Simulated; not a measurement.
The mean radii <r> (bohr) of the occupied orbitals of an atom or ion are listed with their occupations. Method: Dirac Kohn-Sham, RPBE, spin-unpolarised, spherical densities, point nucleus; computed with a radial shooting solver on a logarithmic mesh with Libxc functionals.

| orbital | occ. | <r> |
|---|---|---|
| 1s1/2 | 2 | 0.01386 |
| 2s1/2 | 2 | 0.05744 |
| 2p1/2 | 2 | 0.04660 |
| 2p3/2 | 4 | 0.05670 |
| 3s1/2 | 2 | 0.1495 |
| 3p1/2 | 2 | 0.1406 |
| 3p3/2 | 4 | 0.1588 |
| 3d3/2 | 4 | 0.1370 |
| 3d5/2 | 6 | 0.1424 |
| 4s1/2 | 2 | 0.3256 |
| 4p1/2 | 2 | 0.3242 |
| 4p3/2 | 4 | 0.3605 |
| 4d3/2 | 4 | 0.3579 |
| 4d5/2 | 6 | 0.3688 |
| 4f5/2 | 6 | 0.3597 |
| 4f7/2 | 8 | 0.3651 |
| 5s1/2 | 2 | 0.6828 |
| 5p1/2 | 2 | 0.7119 |
| 5p3/2 | 4 | 0.7910 |
| 5d3/2 | 4 | 0.8917 |
| 5d5/2 | 6 | 0.9202 |
| 6s1/2 | 2 | 1.513 |
| 6p1/2 | 2 | 1.693 |
| 6p3/2 | 4 | 1.917 |
| 5f5/2 | 2 | 1.531 |
| 6d3/2 | 1 | 2.770 |

Name the element and its charge. Open shells, if any, fill j = l - 1/2 first.

Answer. Z = 91, protactinium, charge +2: Pa2+ in [Rn] 5f2 6d1. The 1s radius gives Z: for a bare nucleus <r> = (2 gamma + 1)/(2Z) with gamma = sqrt(1 - (Z/c)^2), 0.01371 bohr for Z = 91, and screening makes it slightly larger (0.01386 here). The occupations add up to 89, and the charge is Z minus that.

Cost: the calculation behind this took 0.3 s of wall time on one thread (processor not recorded).
